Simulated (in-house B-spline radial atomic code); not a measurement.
Inner levels of radon as electrons are removed. A shift is the extra binding of the orbital against the neutral atom ([Xe] 4f14 5d10 6s2 6p6). Computed with an all-electron radial atomic-structure program (B-spline basis): non-relativistic Hartree-Fock, average of the configuration, point nuclei.

This level leaves out relativity, spin-orbit splitting included, which matters for heavy ions.

| ion | configuration | shift of 1s (eV) | radius of 1s (bohr) | Σ<r²> (bohr²) | change of density at nucleus (bohr⁻³) |
| --- | --- | --- | --- | --- | --- |
| Rn74+ | [Ne] 3s2 | 6804.87 | 0.017579 | 0.10521 | 826.16 |
| Rn75+ | [Ne] 3s1 | 7011.56 | 0.017578 | 0.072503 | -5314.34 |
| Rn76+ | [He] 2s2 2p6 | 7219.62 | 0.017577 | 0.040212 | -11552.7 |
| Rn77+ | [He] 2s2 2p5 | ? | ? | ? | ? |
| Rn78+ | [He] 2s2 2p4 | 8247.82 | 0.01756 | 0.03063 | -10378.8 |
| Rn79+ | [He] 2s2 2p3 | ? | ? | ? | ? |
| Rn80+ | [He] 2s2 2p2 | 9292.39 | 0.017542 | 0.021429 | -9180.2 |
| Rn81+ | [He] 2s2 2p1 | ? | ? | ? | ? |
| Rn82+ | [He] 2s2 | 10353.3 | 0.017524 | 0.012589 | -7956.79 |
| Rn83+ | [He] 2s1 | 10809.5 | 0.017523 | 0.0066651 | -31846 |
| Rn84+ | 1s2 | 11268.3 | 0.017518 | 0.00081882 | -56086.7 |
| Rn85+ | 1s1 | 12726.4 | 0.017442 | 0.00040562 | -255415 |

**Question.** Fill in the row of Rn77+.

**Answer.** shift of 1s (eV): 7731.67; radius of 1s (bohr): 0.017569; Σ<r²> (bohr²): 0.035372; change of density at nucleus (bohr⁻³): -10968.8.

**Question.** Fill in the row of Rn79+.

**Answer.** shift of 1s (eV): 8768.06; radius of 1s (bohr): 0.017551; Σ<r²> (bohr²): 0.025983; change of density at nucleus (bohr⁻³): -9782.6.

**Question.** Fill in the row of Rn81+.

**Answer.** shift of 1s (eV): 9820.78; radius of 1s (bohr): 0.017533; Σ<r²> (bohr²): 0.016965; change of density at nucleus (bohr⁻³): -8571.59.

Timing: 13 timed runs behind this needed 0.01 to 0.1 s of wall time each (median 0.03 s), on one thread (processor not recorded).
